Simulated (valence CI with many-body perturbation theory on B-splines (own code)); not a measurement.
# Which ion has this spectrum?

A relativistic CI+MBPT calculation for an atom or ion with 49 electrons gives these levels (cm⁻¹):

```
   J  Parity       E     g
 9/2     odd       0  0.82
 3/2     odd   74783  0.81
 5/2     odd  123810  0.81
11/2     odd  248305  0.98
 9/2     odd  286130  0.99
13/2     odd  314137  0.99
 5/2     odd  315604  1.00
 3/2     odd  318494  1.24
 7/2     odd  319065  0.98
15/2     odd  348184  1.01
 7/2     odd  354395  1.06
 5/2     odd  374719  1.08
 1/2     odd  374999  0.22
 3/2     odd  375938  1.03
```

The energies are calculated, and their last digits are not significant.

(1) Which is it?
A. Sg57+
B. Lr54+
C. Db56+
D. Mt60+

Results:

(1) A. Sg57+, ground level (4f5/2^3) J=9/2.

The calculation behind this needed 51 s of wall time on one thread of Intel Xeon at 2.3 GHz. The host was shared, so the time is rough.
